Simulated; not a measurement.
Tb, configuration [Xe] 4f7 6s2 6p2 (not the ground configuration).

All-electron calculation, scalar-relativistic Kohn-Sham, r2SCAN, spin-unpolarised, spherical densities, finite nucleus; meta-GGA in the generalised Kohn-Sham scheme; Fermi nuclear charge, rms radius 5.06 fm. Program: a radial shooting solver on a logarithmic mesh with Libxc functionals.

Energy parts (eV):
part                      energy
total                 -318603.10
kinetic                342891.87
electron-nucleus      -777277.36
Hartree                122727.02
exchange-correlation    -6944.63

Orbitals (lengths in bohr, moments of r in powers of bohr):
orbital	occ.	eigenvalue (eV)	<r^2>
1s	2	-51950.63	0.0006319
2s	2	-8653.008	0.009887
2p	6	-7688.056	0.007991
3s	2	-1946.785	0.06530
3p	6	-1647.681	0.06559
3d	10	-1257.806	0.05511
4s	2	-408.2227	0.3291
4p	6	-308.8966	0.3709
4d	10	-171.9405	0.4434
4f	7	-22.9038	0.7853
5s	2	-63.6063	1.831
5p	6	-38.4071	2.425
6s	2	-7.2952	13.55
6p	2	-3.1459	21.61

The highest occupied level is 6p at -3.146 eV. Summed over all electrons, <r^2> = 102.5 bohr^2, which gives a Langevin (diamagnetic) susceptibility term of -81.2 x 10^-6 cm^3/mol. The density falls to 0.001 e/bohr^3 at r = 5.65 bohr.

Cost: the run behind this needed 0.12 s of wall time on one thread of Arm Neoverse V2. The host was shared, so the time is rough.
